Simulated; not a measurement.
Steps of a relaxation of C$_{2}$H$_{5}$IOSi (`C[Si@H]1O[C@@H]1I`) with RKS PBE0-D4/def2-TZVP.

```sh
$ dft run in.yaml --threads 4 --pin off --events-out ev --progress --plain --max-ram 10444MiB
```

```yaml
crystal:
  periodic: [false, false, false]
  atoms:
    - {symbol: C, position_ang: [-0.820647, -0.049364, 1.501468]}
    - {symbol: Si, position_ang: [0.217378, 0.511436, 0.056084]}
    - {symbol: O, position_ang: [1.468175, -0.594441, -0.437828]}
    - {symbol: C, position_ang: [0.498949, -0.471500, -1.465203]}
    - {symbol: I, position_ang: [1.193622, 0.506533, -3.323568]}
    - {symbol: H, position_ang: [-1.756634, 0.542119, 1.566654]}
    - {symbol: H, position_ang: [-0.265639, 0.087127, 2.452847]}
    - {symbol: H, position_ang: [-1.080772, -1.120566, 1.396226]}
    - {symbol: H, position_ang: [0.612283, 1.951436, 0.041278]}
    - {symbol: H, position_ang: [0.016385, -1.413980, -1.785057]}
basis:
  gaussian: {orbitals: def2-TZVP}
hamiltonian: {xc: pbe0, dispersion: d4}
relax: {f_tol: 0.005, max_steps: 150}
```

Positions (Å) and forces (eV/Å) along the path, 9 of 9 steps:

```xyz
10
step=1 energy=-20175.3880 eV
C    -0.821   -0.049    1.501   -0.124   -0.046    0.147
Si    0.217    0.511    0.056    0.778   -0.835   -0.513
O     1.468   -0.594   -0.438   -0.873    0.721    0.121
C     0.499   -0.471   -1.465   -0.173    0.017   -0.055
I     1.194    0.507   -3.324   -0.171   -0.272    0.552
H    -1.757    0.542    1.567    0.446   -0.278   -0.038
H    -0.266    0.087    2.453   -0.252   -0.056   -0.469
H    -1.081   -1.121    1.396    0.129    0.518    0.043
H     0.612    1.951    0.041   -0.088   -0.310    0.020
H     0.016   -1.414   -1.785    0.326    0.540    0.192
10
step=2 energy=-20175.4540 eV
C    -0.814   -0.050    1.486   -0.003    0.020    0.006
Si    0.221    0.508    0.051    0.573   -0.720   -0.276
O     1.464   -0.573   -0.450   -0.485    0.454    0.497
C     0.481   -0.465   -1.462   -0.191    0.006   -0.028
I     1.174    0.486   -3.246    0.036    0.105   -0.222
H    -1.737    0.540    1.551    0.126   -0.079   -0.011
H    -0.261    0.082    2.425   -0.075   -0.016   -0.126
H    -1.075   -1.108    1.378    0.038    0.144    0.015
H     0.608    1.936    0.043   -0.046   -0.062   -0.009
H     0.022   -1.406   -1.772    0.028    0.147    0.154
10
step=3 energy=-20175.4790 eV
C    -0.809   -0.051    1.479    0.001    0.049   -0.064
Si    0.229    0.493    0.051    0.134   -0.199   -0.018
O     1.448   -0.574   -0.423    0.112    0.063    0.152
C     0.488   -0.460   -1.460   -0.279    0.098   -0.115
I     1.165    0.495   -3.255    0.059    0.014   -0.050
H    -1.729    0.534    1.535   -0.037    0.017    0.011
H    -0.265    0.089    2.416    0.021    0.007    0.035
H    -1.066   -1.106    1.380   -0.013   -0.044    0.003
H     0.607    1.918    0.039   -0.013    0.044    0.014
H     0.016   -1.390   -1.758    0.014   -0.051    0.034
10
step=4 energy=-20175.4654 eV rejected
C    -0.806   -0.053    1.476    0.028   -0.120    0.109
Si    0.263    0.475    0.073   -0.082    0.342   -0.091
O     1.477   -0.551   -0.448   -0.362   -0.106   -0.030
C     0.444   -0.438   -1.465    0.525   -0.063   -0.210
I     1.195    0.465   -3.269   -0.184   -0.028    0.116
H    -1.726    0.536    1.520    0.042    0.016   -0.038
H    -0.270    0.088    2.419   -0.032   -0.004    0.028
H    -1.065   -1.109    1.381   -0.016   -0.009    0.026
H     0.577    1.922    0.063    0.042   -0.077    0.014
H    -0.007   -1.386   -1.748    0.039    0.050    0.075
10
step=5 energy=-20175.4843 eV
C    -0.808   -0.052    1.477    0.004   -0.011   -0.002
Si    0.243    0.486    0.058    0.010    0.007    0.004
O     1.457   -0.566   -0.429   -0.013   -0.016   -0.004
C     0.473   -0.451   -1.465    0.018    0.031   -0.062
I     1.169    0.487   -3.264   -0.011   -0.008    0.016
H    -1.727    0.536    1.526   -0.008    0.009   -0.002
H    -0.269    0.090    2.418    0.000    0.004    0.011
H    -1.068   -1.108    1.383   -0.006   -0.008    0.005
H     0.600    1.919    0.052   -0.002    0.003    0.005
H     0.012   -1.391   -1.753    0.008   -0.010    0.030
10
step=6 energy=-20175.4845 eV
C    -0.808   -0.053    1.476    0.009    0.015    0.021
Si    0.250    0.484    0.061   -0.008   -0.025   -0.013
O     1.459   -0.570   -0.434    0.016    0.019   -0.010
C     0.473   -0.449   -1.468    0.000   -0.024    0.025
I     1.156    0.492   -3.266    0.007   -0.006   -0.002
H    -1.731    0.531    1.510    0.000   -0.006   -0.007
H    -0.282    0.102    2.422    0.001    0.001   -0.008
H    -1.061   -1.111    1.390   -0.008   -0.006   -0.005
H     0.613    1.915    0.061   -0.005   -0.001    0.002
H     0.014   -1.393   -1.748   -0.012    0.033   -0.004
10
step=7 energy=-20175.4840 eV rejected
C    -0.807   -0.056    1.473    0.012    0.017    0.001
Si    0.255    0.484    0.059   -0.005    0.048    0.088
O     1.467   -0.565   -0.441    0.010   -0.008    0.043
C     0.476   -0.445   -1.468   -0.037    0.012   -0.040
I     1.154    0.481   -3.274   -0.005   -0.008   -0.002
H    -1.733    0.524    1.498    0.006   -0.003   -0.009
H    -0.289    0.108    2.423    0.004   -0.005   -0.019
H    -1.056   -1.115    1.392    0.003   -0.004   -0.005
H     0.617    1.917    0.076   -0.003   -0.027   -0.018
H     0.000   -1.384   -1.735    0.015   -0.021   -0.038
10
step=8 energy=-20175.4847 eV
C    -0.807   -0.054    1.476    0.003    0.001    0.004
Si    0.250    0.484    0.061   -0.001    0.004    0.004
O     1.461   -0.567   -0.435   -0.002    0.004   -0.001
C     0.474   -0.447   -1.468   -0.001   -0.007   -0.007
I     1.159    0.485   -3.269    0.002    0.002    0.001
H    -1.730    0.530    1.509    0.000    0.000   -0.002
H    -0.281    0.101    2.422   -0.001   -0.001   -0.003
H    -1.062   -1.112    1.390   -0.001    0.000   -0.001
H     0.610    1.917    0.063    0.000   -0.004    0.000
H     0.009   -1.388   -1.747    0.000    0.000    0.004
10
step=9 energy=-20175.4847 eV
C    -0.807   -0.054    1.476    0.001    0.000    0.001
Si    0.250    0.484    0.060    0.000    0.000    0.002
O     1.461   -0.566   -0.435    0.001   -0.002    0.002
C     0.473   -0.447   -1.468    0.001    0.002   -0.003
I     1.160    0.486   -3.269   -0.001   -0.001   -0.001
H    -1.730    0.530    1.509    0.000    0.000    0.000
H    -0.280    0.101    2.422   -0.001    0.000   -0.001
H    -1.062   -1.112    1.389    0.000    0.000    0.000
H     0.610    1.917    0.063   -0.001    0.000   -0.001
H     0.009   -1.389   -1.746    0.000    0.000   -0.001
```

Run time 14 s (4 threads of an AMD EPYC 9R45 on a shared host); peak host memory 0.64 GiB.
